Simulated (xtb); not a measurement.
Cl2F4In2, singlet, geometry from GFN2-xTB (such geometries of metal compounds can be far from the true shape); GFN2-xTB with ALPB(water) run with xtb.

Starting point, a job that works:

Here is a job for xtb.
```
$ xtb mol.xyz --gfn 2 --chrg 0 --uhf 0 --alpb water --json

# file mol.xyz
8

In     1.72103688    -0.00315518     0.00797254
In    -1.72103688     0.00315518    -0.00797254
Cl     0.00318646     1.75097383     0.00509527
F      2.69797224    -0.55097889     1.60819472
F      2.71475772     0.54105573    -1.58312077
Cl    -0.00318646    -1.75097383    -0.00509527
F     -2.71278729     0.54171008     1.58627158
F     -2.69994268    -0.53178692    -1.61134553
```

It converges to -30.75547 Eh.

Edit:
```diff
-$ xtb mol.xyz --gfn 2 --chrg 0 --uhf 0 --alpb water --json
+$ xtb mol.xyz --gfn 2 --chrg 0 --uhf 1 --alpb water --json
```

**Question.** What happens when this is run?

**Answer.** --uhf was given the multiplicity, not the number of unpaired electrons. The program accepts it and gives the same energy as the correct input, -30.75547 Eh, so here the slip does no harm.

Edit:
```diff
 8
-
```

**Question.** What does the program do after this edit?

**Answer.** The XYZ file lacks its comment line. The program stops before any SCF cycle: `-1- Error: Atom number missmatch in xyz file`.

Edit:
```diff
-$ xtb mol.xyz --gfn 2 --chrg 0 --uhf 0 --alpb water --json
+$ xtb mol.xyz --gfn 2 --chrg 0 --uhf 0 --alpb water --optimise --json
```

**Question.** What happens when this is run?

**Answer.** An option is misspelt. The program ignores the option; the run is otherwise unchanged.

Edit:
```diff
-F     -2.71278729     0.54171008     1.58627158
+F    -2.01856200    0.16472165    0.47030070
```

**Question.** What happens when this is run?

**Answer.** Atom 7 was placed far too close to atom 2. The run ends without an error, but with the wrong result: 33.87259 Eh against -30.75547 Eh for the correct input (64.63 Eh). Signs: gap 3.47 eV in place of 3.40 eV; gradient norm 309.698 Eh/bohr in place of 0.010 Eh/bohr.
